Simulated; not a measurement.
Effect of the nuclear size on the dubnium ion Db+, [Rn] 5f14 6d2 7s2. Calculated with a radial shooting solver on a logarithmic mesh with Libxc functionals: Dirac Kohn-Sham, LDA (Slater exchange, Perdew-Wang correlation), spin-unpolarised, spherical densities, finite nucleus; open shells are shared between the two j in proportion to 2j + 1; Fermi nuclear charge, rms radius 5.96 fm. The rms radius is varied about that value; shifts are against it.

rms radius (fm),total energy shift (eV),density at nucleus (e/bohr^3),1s1/2 shift (meV),2s1/2 shift (meV),6s1/2 shift (meV),6p1/2 shift (meV),7s1/2 shift (meV),6d5/2 shift (meV),7p1/2 (empty) shift (meV)
4.7858,-483,2.219e+07,-178000,-34800,-135,-6.20,-13.0,7.28,2.16
5.4354,-219,2.009e+07,-80600,-15800,-61.2,-2.83,-5.86,3.30,0.977
5.9599,0,1.869e+07,0.000,0.000,0.000,0.000,0.000,0.000,0.000
6.2758,134,1.795e+07,49400,9640,37.4,1.75,3.58,-2.02,-0.596
6.7704,346,1.691e+07,128000,24900,96.8,4.56,9.26,-5.22,-1.54

Slopes of the eigenvalues against <r^2> in GHz/fm^2, as finite differences over the two radii next to the reference (eigenvalue slopes, not the field-shift constants of lines): 1s1/2 3190000, 2s1/2 624000, 6s1/2 2420, 6p1/2 113, 7s1/2 232, 6d5/2 -131, 7p1/2 (empty) -38.7.

Cost: 5 timed runs behind this needed 0.24 to 0.25 s of wall time each (median 0.24 s), on one thread (processor not recorded).
